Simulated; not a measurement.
Values are calculated unless marked as measured or tabulated.
Question: Neutral francium, 87 electrons, occupied as [Rn] 7s1. Code: a radial shooting solver on a logarithmic mesh with Libxc functionals. Model: scalar-relativistic Kohn-Sham, PBE, spin-polarised, spherical densities, point nucleus; open shells are filled with parallel spins first (spin-orbit coupling, left out, can overturn this in heavy ions); hard spherical wall at 15 bohr. Some entries of the table are withheld. Estimate them.

orbital,occ.,eigenvalue (eV),<r^2> (bohr^2),<r> (bohr)
1s up,1,-101420.3,0.0003051,0.01479
1s down,1,-101420.3,0.0003051,0.01479
2s up,1,-18553.27,0.004594,0.06218
2s down,1,-18553.27,0.004594,0.06218
2p up,3,-15675.35,0.004006,0.05719
2p down,3,-15675.35,0.004006,0.05719
3s up,1,-4576.484,0.02945,0.1604
3s down,1,-4576.482,0.02945,0.1604
3p up,3,-3765.795,0.03102,0.1635
3p down,3,-3765.794,0.03102,0.1635
3d up,5,-3003.680,0.02575,0.1484
3d down,5,-3003.679,0.02575,0.1484
4s up,1,-1107.206,0.1382,0.3501
4s down,1,-1107.203,0.1382,0.3501
4p up,3,-841.9940,0.1597,0.3751
4p down,3,-841.9912,0.1597,0.3751
4d up,5,-555.3027,0.1764,0.3914
4d down,5,-555.2994,0.1764,0.3914
4f up,7,-244.1060,0.1863,0.3972
4f down,7,-244.1025,0.1863,0.3972
5s up,1,-221.7200,0.6284,0.7497
5s down,1,-221.7145,0.6283,0.7497
5p up,3,-143.4799,0.8070,0.8475
5p down,3,-143.4721,0.8069,0.8475
5d up,5,-57.5596,1.221,1.034
5d down,5,-57.5453,1.221,1.034
6s up,1,-28.4056,3.488,1.763
6s down,1,-28.3704,3.477,1.761
6p up,3,-12.1939,5.848,2.268
6p down,3,-12.0874,5.759,2.252
7s up,1,-2.3391,32.96,5.398
7p up,0,(1),60.12,7.390
6d up,0,-0.2858,41.06,(2)

Answer: 
(1) 7p up eigenvalue (eV): -0.6153
(2) 6d up <r> (bohr): 5.888

Time and hardware: the run behind this took 0.36 s of wall time on one thread (processor not recorded).
